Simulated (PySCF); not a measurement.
C2H4FNOSi, SMILES O=C=N[SiH2]CF.

Coordinates come from a B3LYP-D3(BJ)/def2-SVP optimisation. The structure was generated by enumeration, and PubChem lists no compound with its InChIKey, so it may never have been made. The values are those of a single conformer.

Two levels are set side by side: TDDFT-PBE/def2-SVPD (PySCF) and TDDFT-LC-ωPBE/def2-SVPD (PySCF). Vertical, same geometry. The lowest singlet is HOMO→LUMO+1 83 % with PBE and HOMO−1→LUMO+1 15 %, HOMO−1→LUMO+6 12 %, HOMO→LUMO+3 11 %, HOMO−1→LUMO+4 8 % with the other functional; states are paired by order. Differences are taken from unrounded values.

```
quantity                               TDDFT-PBE
-------------------------------------  ---------
lowest singlet excitation (eV)              6.50
lowest triplet excitation (TDA) (eV)        6.10
first bright state (f over 0.05) (eV)       6.61
its oscillator strength                     0.07
```

Task: These are the TDDFT-PBE values. What does TDDFT-LC-ωPBE give? (Estimate from the structure and the level; the computed values follow.)

Result: 
```json
[
 {"quantity": "lowest singlet excitation (eV)", "TDDFT-LC-ωPBE": "7.28", "TDDFT-PBE minus TDDFT-LC-ωPBE": "-0.78"},
 {"quantity": "lowest triplet excitation (TDA) (eV)", "TDDFT-LC-ωPBE": "6.57", "TDDFT-PBE minus TDDFT-LC-ωPBE": "-0.47"},
 {"quantity": "first bright state (f over 0.05) (eV)", "TDDFT-LC-ωPBE": "8.68", "TDDFT-PBE minus TDDFT-LC-ωPBE": "-2.07"},
 {"quantity": "its oscillator strength", "TDDFT-LC-ωPBE": "0.22", "TDDFT-PBE minus TDDFT-LC-ωPBE": "-0.15"}
]
```

Functionals without exact exchange tend to place singlet excitations lower, as here. Differences between two approximate levels are no errors against the true value.

Rough cost on one machine, each run with all the roots and properties that it gave: TDDFT-LC-ωPBE against TDDFT-PBE about 7 times.
